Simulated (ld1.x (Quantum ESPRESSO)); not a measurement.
Scattering properties, PAW potential for holmium

ld1.x (Quantum ESPRESSO) 7.5 input, shortened:

```
&input
   title='Ho', zed=67., rel=1, dft='PBE', iswitch=3,
   config='[Xe] 4f11 5d0 6s0 6p0'
 /
 &inputp
   pseudotype=3, lpaw=.true., tm=.true., lloc=-1, rcloc=1.55,
   nlcc=.false.,
   which_augfun='PSQ', rmatch_augfun_nc=.true.
 /
8
5S  1  0   2.00   0.00  1.95  2.05  0.0
6S  2  0   0.00   0.00  1.95  2.05  0.0
5P  2  1   6.00   0.00  2.20  2.85  0.0
6P  3  1   0.00   0.00  2.20  2.85  0.0
5D  3  2   0.00   0.00  2.15  2.75  0.0
5D  3  2   0.00  -0.05  2.15  2.75  0.0
4F  4  3  11.00   0.00  0.90  1.05  0.0
4F  4  3   0.00   0.05  0.90  1.05  0.0
 &test
   configts(1)='4f11 5s2 5p6 5d0 6s0 6p0'
 /
```

The phase is arctan(r·u′/u) with u = r·R(r), unwrapped; energies in Ry, scanned from -7 to 5 Ry. A pole is an energy at which the radial function vanishes at the test radius. The pseudo phase is shifted by a multiple of π to meet the all-electron one at the reference energy, and phase errors are pseudo minus all-electron; the curves can meet again beyond the range given. Levels narrower than the energy grid can be missing from the lists of poles.

```tsv
channel	radius (bohr)	reference energy (Ry)	poles, all-electron	poles, pseudo	unbroken range about the reference energy with phases within 0.05 rad	phase error 1 Ry above the reference energy (rad)
s	3.08	-1.08	-4.73, 0.83	-4.73, 0.84, 4.75	below 3.7	+0.000
p	3.08	-0.75	-2.86, 2.08	-2.65, 1.26	-2.1 to -0.4	-0.125
d	3.08	-0.99	-0.45, 4.29	-0.45, 2.26	below 1.3	-0.000
f	3.08	-1.27	-1.25, 2.19	-1.25, 2.19	the whole range	+0.000
```

The ghost test of this file was not conclusive. Its overlap operator is not positive definite in a basis up to 400 Ry (lowest eigenvalue p -0.50), so the file is unfit for use: the generalised eigenproblem breaks down once the basis is large enough, and its test numbers describe a broken file.

Phases in the f channel:

| E (Ry) | all-electron | pseudo |
| --- | --- | --- |
| -7.00 | 1.446 | 1.446 |
| -6.48 | 1.441 | 1.441 |
| -5.96 | 1.435 | 1.435 |
| -5.44 | 1.428 | 1.428 |
| -4.92 | 1.421 | 1.421 |
| -4.40 | 1.411 | 1.411 |
| -3.88 | 1.401 | 1.401 |
| -3.36 | 1.387 | 1.387 |
| -2.84 | 1.369 | 1.369 |
| -2.32 | 1.345 | 1.345 |
| -1.80 | 1.307 | 1.307 |
| -1.28 | -0.561 | -0.564 |
| -0.76 | -1.921 | -1.921 |
| -0.24 | -2.096 | -2.096 |
| 0.28 | -2.675 | -2.675 |
| 0.80 | -4.043 | -4.043 |
| 1.32 | -4.496 | -4.496 |
| 1.84 | -4.649 | -4.649 |
| 2.36 | -4.738 | -4.738 |
| 2.88 | -4.813 | -4.813 |
| 3.40 | -4.908 | -4.908 |
| 3.92 | -5.105 | -5.103 |
| 4.44 | -6.015 | -5.988 |
| 4.96 | -7.375 | -7.365 |

Time and hardware: the run behind this needed 3.4 s on one thread (processor not recorded).
